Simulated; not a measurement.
The numbers below are computed, except where a source is named.
Initial-state core-level shifts of neutral rutherfordium when its valence configuration changes from [Rn] 5f14 6d2 7s2. Code: a radial shooting solver on a logarithmic mesh with Libxc functionals. Model: scalar-relativistic Kohn-Sham, r2SCAN, spin-unpolarised, spherical densities, finite nucleus; meta-GGA in the generalised Kohn-Sham scheme; Fermi nuclear charge, rms radius 5.95 fm (estimated from 0.836 A^(1/3) + 0.57 fm). Shifts are changes of the shell-averaged eigenvalues in eV (positive: less bound); the change of the density at the nucleus, which sets a Mossbauer isomer shift, is in e/bohr^3, on a base of 1.95e+07.

valence                    3p       4p       4f       5s  density at nucleus
5f14 6d1.5 7s2 7p0.5   -1.447   -1.448   -1.447   -1.451                 +51
5f13.5 6d2 7s2 7p0.5   -5.044   -5.005   -5.025   -4.924                +253
5f12.5 6d2 7s2 7p1.5  -15.749  -15.597  -15.662  -15.293                +793
5f14 6d2 7p2           -3.608   -3.611   -3.611   -3.618                -974
5f14 6d3 7s1           +0.651   +0.652   +0.650   +0.657                -508
5f13 6d2 7s2 7p1      -10.307  -10.217  -10.258  -10.034                +518
5f13.5 6d2.5 7s2       -3.518   -3.477   -3.498   -3.394                +198
5f13 6d3 7s2           -7.087   -6.998   -7.042   -6.814                +397
5f14 6d2 7s1 7p1       -1.897   -1.898   -1.899   -1.901                -462

Run times: 10 timed runs behind this took 0.22 to 0.27 s of wall time each (median 0.24 s), on one thread of Arm Neoverse N1. The hosts were shared with other jobs.
